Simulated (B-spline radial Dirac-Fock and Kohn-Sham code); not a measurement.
## Photoelectron lines of N³⁻ at Cr Kα (5414.7 eV)

System: N³⁻, configuration 1s2 2s2 2p6, inside a Watson sphere of charge +3 and radius 1.46 Å (a model of the Madelung potential; inside it an electron's potential energy is lowered by 29.6 eV).

The run's input, task.json:

```json
{"items": [{
  "Z": 7,
  "q": -3,
  "cfg": [[1, 0, 2], [2, 0, 2], [2, 1, 6]],
  "A": 14,
  "rrms": 2.5582,
  "watson": [3, 1.46],
  "do": ["binding", "quiet", "photo"],
  "hv": [21.22, 32.4, 100, 230.0, 345.0, 365.0, 375.0, 1253.6, 1486.9, 2000, 3450.0, 5180.0, 5414.7, 6000, 17479.3, 113000.0]
}]}
```

Command: `python xray_run.py task.json out`

Model: Dirac-Hartree-Slater photoionisation with all multipoles and Dirac-Fock thresholds. Program: a radial B-spline solver. The asymmetry parameter β is from the dipole term alone. Kinetic energies are from the vacuum level.

```
subshell  electrons  binding (eV)  kinetic (eV)    σ (kb)     β
      1s          2         401.0        5013.7     0.536  2.00
      2s          2         21.26        5393.4    0.0225  2.00
   2p1/2          2          7.22        5407.5  0.000225  0.14
   2p3/2          4          7.21        5407.5  0.000442  0.13
```

Branching ratios of the spin-orbit partners (statistical value in brackets): 2p 1.96 (2.00).

Values without a named source are computed, but for edge energies of neutral atoms, which are taken from tables.
